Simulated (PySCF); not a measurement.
Al2(mu-OMe)2(Cl)4 (C2H6Al2Cl4O2), SMILES C[O][Al]([Cl])[Cl].C[O][Al]([Cl])[Cl] (of the two monomers; the molecule is their bridged dimer), neutral, multiplicity 1. Atoms are numbered in the order given.

```xyz
16

Al     0.0000     0.0000     1.3914
Al     0.0000     0.0000    -1.3914
O     -1.0869     0.5087     0.0000
C     -2.1707     1.4500     0.0000
H     -2.0961     2.0851     0.8946
H     -3.1275     0.9083     0.0000
H     -2.0961     2.0851    -0.8946
Cl     0.6036     1.7002     2.4745
Cl    -0.6036    -1.7002     2.4745
O      1.0869    -0.5087     0.0000
C      2.1707    -1.4500     0.0000
H      2.0961    -2.0851    -0.8946
H      2.0961    -2.0851     0.8946
H      3.1275    -0.9083     0.0000
Cl     0.6036     1.7002    -2.4745
Cl    -0.6036    -1.7002    -2.4745
```

Geometry: r2SCAN-D4/def2-SVP. The isomer is the one that the SMILES or the coordinates give; other isomers of the formula were not compared. One conformer was computed; it need not be the lowest.

Level of theory: ωB97X/def2-SVP run with PySCF.

ESP charges are fitted to the potential on shells at 1.4 to 2.0 van der Waals radii. Atomic charges (e):

```json
[
 {"atom": "Al1", "ESP fit": "0.44", "Löwdin": "0.12", "Mulliken": "0.86"},
 {"atom": "Al2", "ESP fit": "0.44", "Löwdin": "0.12", "Mulliken": "0.86"},
 {"atom": "O3", "ESP fit": "-0.21", "Löwdin": "-0.20", "Mulliken": "-0.65"},
 {"atom": "C4", "ESP fit": "-0.15", "Löwdin": "0.11", "Mulliken": "0.17"},
 {"atom": "H5", "ESP fit": "0.12", "Löwdin": "0.03", "Mulliken": "0.06"},
 {"atom": "H6", "ESP fit": "0.13", "Löwdin": "0.03", "Mulliken": "0.07"},
 {"atom": "H7", "ESP fit": "0.12", "Löwdin": "0.03", "Mulliken": "0.06"},
 {"atom": "Cl8", "ESP fit": "-0.23", "Löwdin": "-0.06", "Mulliken": "-0.28"},
 {"atom": "Cl9", "ESP fit": "-0.23", "Löwdin": "-0.06", "Mulliken": "-0.28"},
 {"atom": "O10", "ESP fit": "-0.21", "Löwdin": "-0.20", "Mulliken": "-0.65"},
 {"atom": "C11", "ESP fit": "-0.15", "Löwdin": "0.11", "Mulliken": "0.17"},
 {"atom": "H12", "ESP fit": "0.12", "Löwdin": "0.03", "Mulliken": "0.06"},
 {"atom": "H13", "ESP fit": "0.12", "Löwdin": "0.03", "Mulliken": "0.06"},
 {"atom": "H14", "ESP fit": "0.13", "Löwdin": "0.03", "Mulliken": "0.07"},
 {"atom": "Cl15", "ESP fit": "-0.23", "Löwdin": "-0.06", "Mulliken": "-0.28"},
 {"atom": "Cl16", "ESP fit": "-0.23", "Löwdin": "-0.06", "Mulliken": "-0.28"}
]
```
